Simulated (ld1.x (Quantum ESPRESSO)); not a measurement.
Os: TM pseudisation with PBE, fully relativistic reference atom.

| Item | Value |
| --- | --- |
| Element | osmium (Os) |
| Generator | ld1.x (Quantum ESPRESSO) 7.5 |
| Type | norm-conserving Troullier–Martins (Kleinman–Bylander form) |
| Functional | PBE |
| Relativity | fully relativistic |
| Frozen core | [Kr] 4d10 4f14 5s2 |
| Valence charge | 14 |
| Reference configuration | 5p6 5d6 6s2 6p0 |
| Partial waves | 6s (bound): rc 2.65 bohr; 5p (bound): rc 1.80 bohr; 5d (bound): rc 1.35 bohr |
| Local potential | all-electron potential smoothed inside 1.45 bohr (lloc = -1) |
| Core correction | Bessel-smoothed model core inside 1.20 bohr |

Open shells are filled in proportion to 2j + 1 (rel_dist='average').

All-electron outer shells of the reference configuration (PBE, scalar-relativistic, ld1.x):

```tsv
shell	level (eV)	outermost node (bohr)	outermost maximum (bohr)
5s	-91.55	0.51	0.91
4f	-51.98	–	0.40
5p	-50.84	0.55	1.03
5d	-6.25	0.60	1.36
6s	-6.15	1.20	2.48
6p	-1.27	1.44	3.56
```

(1) Estimate the cutoffs (Ry, on a coarse ladder) from which the occupation-weighted sum of valence levels, in a spherical-Bessel basis at the reference potential, stays within 10 and 1 mRy of its value at 400 Ry.

(2) What does a ghost test show?

(3) Tests: 5p6 5d6 6s1 6p0; 5p6 5d6 6s0 6p0; 5p6 5d5 6s0 6p0; 5p6 5d7 6s0 6p0; 5p6 5d4 6s0 6p0; 5p6 5d6 6s1 6p1; 5p6 5d6 6s1.5 6p0. Which has the largest error in its energy relative to the reference configuration, and how large is it?

Results:

(1) 40 Ry and 70 Ry.

(2) Ghost state, extra bound levels that the all-electron valence spectrum of the same l lacks: s at -155.0 eV. A true bound ghost makes a file unfit for plane-wave use.

(3) 5p6 5d6 6s1 6p1, with +67 meV (all-electron minus pseudo) on +5.01 eV.

The run behind this took 2.4 s of wall time on one thread (processor not recorded).
